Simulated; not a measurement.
All-electron atom: Rf2+ in [Rn] 5f14 7s2. Calculated with a radial shooting solver on a logarithmic mesh with Libxc functionals: scalar-relativistic Kohn-Sham, r2SCAN, spin-polarised, spherical densities, finite nucleus; meta-GGA in the generalised Kohn-Sham scheme; Fermi nuclear charge, rms radius 5.95 fm (estimated from 0.836 A^(1/3) + 0.57 fm).

Radial electron density D(r) = 4 pi r^2 rho(r):

```
   r/bohr * D(r) (the largest magnitude, 211, reaches the edge; | marks zero)
 0.001229 |             *
 0.001679 |                  *
 0.002293 |                         *
 0.003133 |                               *
  0.00428 |                                     *
 0.005847 |                                        *
 0.007988 |                                       *
  0.01091 |                                    *
  0.01491 |                                  *
  0.02037 |                                        *
  0.02783 |                                                   *
  0.03801 |                                                      *
  0.05193 |                                              *
  0.07095 |                                             *
  0.09693 |                                                      *
   0.1324 |                                            *
   0.1809 |                                   *
   0.2471 |                                        *
   0.3376 |                         *
   0.4613 |              *
   0.6302 |              *
   0.8609 |        *
    1.176 |    *
    1.607 | *
    2.195 |*
    2.999 *
    4.097 *
    5.597 *
    7.646 *
```

D(r) has 5 maxima, at r = 0.00649, 0.0351, 0.101, 0.239, 0.554 bohr, and minima at 0.0141, 0.0624, 0.174, 0.476 bohr, inside which lie 1.81, 10.69, 30.34, 63.14 electrons.

Time and hardware: the run behind this took 0.42 s on one thread (processor not recorded).
